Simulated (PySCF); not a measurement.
Isomers of H4OSi2. Isolated molecules, 0 K electronic values unless said otherwise. One relaxed conformer stands for each flexible species; it need not be the lowest. Strings in code marks are SMILES.

The HOMO from two functionals at the same geometries (B3LYP-D3(BJ)/def2-TZVP), both in PySCF: PBE-D3(BJ)/def2-TZVP and B3LYP-D3(BJ)/def2-TZVP. B3LYP has the VWN-RPA correlation part, as in Gaussian. 

| species | PBE-D3(BJ)/def2-TZVP (eV) | B3LYP-D3(BJ)/def2-TZVP (eV) |
|---|---|---|
| `O[SiH]=[SiH2]` (H–O–Si–Si torsion 31°) | -5.21 | -5.86 |
| `O=[SiH][SiH3]` | -6.37 | -7.52 |
| `O1[SiH2][SiH2]1` (relaxed to a form with a strongly stretched Si–Si bond; diradical-like singlet, run spin-restricted) | -5.25 | -5.76 |

Over these rows, drawn at random from the members with no instability flagged (it was tested for open shells, ions and some series alone), PBE minus B3LYP-D3(BJ): mean +0.77 eV, from +0.51 eV to +1.15 eV.
